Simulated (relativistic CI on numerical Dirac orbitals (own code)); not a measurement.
One change at a time: Mc⁹⁶⁺

Base calculation: Dirac-Coulomb-Breit CI, separate exchange-only KLI orbitals for each configuration, a model potential for QED, unscaled Slater integrals.

Configuration list (outside the closed core [Ne]): 3s2 3p6 3d, 3s2 3p5 3d2, 3s 3p6 3d2, 3s2 3p6 4s, 3s2 3p6 4p, 3s2 3p6 4d, 3s2 3p5 3d 4s, 3s2 3p6 4f, 3s2 3p5 3d 4p, 3s2 3p5 3d 4d, 3s2 3p6 5s, 3s2 3p5 3d 4f, 3s2 3p6 5p, 3s 3p6 3d 4s, 3s2 3p6 5d, 3s2 3p6 5f, 3s2 3p6 5g, 3s 3p6 3d 4p, 3s 3p6 4s2, 3s2 3p5 3d 5s, 3s2 3p6 6s, 3p6 3d3, 3p5 3d4, 3p5 3d3 4s, 3p6 3d2 4s, 3p5 3d2 4s2. Double excitations out of closed p, d and f shells are left out; levels of such configurations are missing from the list, as are those of other unlisted configurations, and high levels can miss mixing partners. These lack a partner that the ground configuration has and come out too high: 3s2 3p5 3d 4p, 3s2 3p5 3d 4d, 3s2 3p5 3d 4f, 3s2 3p5 3d 5s.

The lowest level and the first level of each name with at least 55 % of one term (blank where a level has no safe partner in the second run):

| Level | Base (eV) | Shift (eV) |
| --- | --- | --- |
| 3s2 3p6 3d 2D_3/2 | 0.00 | 0.00 |
| 3s2 3p5 3d2 4D°_1/2 | 470.19 | +0.43 |
| 3s2 3p6 3d 2D_5/2 | 590.97 | 0.00 |
| 3s2 3p5 3d2 4G°_9/2 | 1042.30 | +0.43 |
| 3s2 3p5 3d2 2H°_11/2 | 1058.97 | +0.43 |
| 3s2 3p5 3d2 2G°_9/2 | 1091.80 | +0.43 |
| 3s2 3p5 3d2 2F°_5/2 | 1136.47 | +0.43 |
| 3s2 3p5 3d2 2P°_1/2 | 1146.31 | +0.43 |
| 3s2 3p5 3d2 4G°_11/2 | 1629.97 | +0.43 |
| 3s 3p6 3d2 4F_3/2 | 4294.40 | +0.56 |
| 3s2 3p5 3d2 2H°_9/2 | 4461.65 | +0.43 |
| 3s 3p6 3d2 4F_7/2 | 4878.54 | +0.56 |
| 3s 3p6 3d2 4F_5/2 | 4884.28 | +0.56 |
| 3s 3p6 3d2 4P_3/2 | 4897.67 | +0.56 |

At this charge energies of transitions that change n are usually good to better than 1 %, and those within a shell (Δn = 0) to a few per cent.

Question: One thing was changed in a second run, which moved the levels as shown. Which?
A. Breit term removed
B. P86 correlation estimate
C. configuration mixing switched off
D. non-relativistic limit
E. QED terms removed

Answer: B. P86 correlation estimate. A correlation estimate moves all levels of a configuration together before mixing; mixed levels move by a weighted share.

LS names give the leading component of a level, which can be under half, so a name can repeat, a term be missing and a line seem to break the LS rules.

Timing: two timed runs behind this needed 3 s of wall time each, on one thread of Arm Neoverse N1. The hosts were shared with other jobs, which can slow a run.
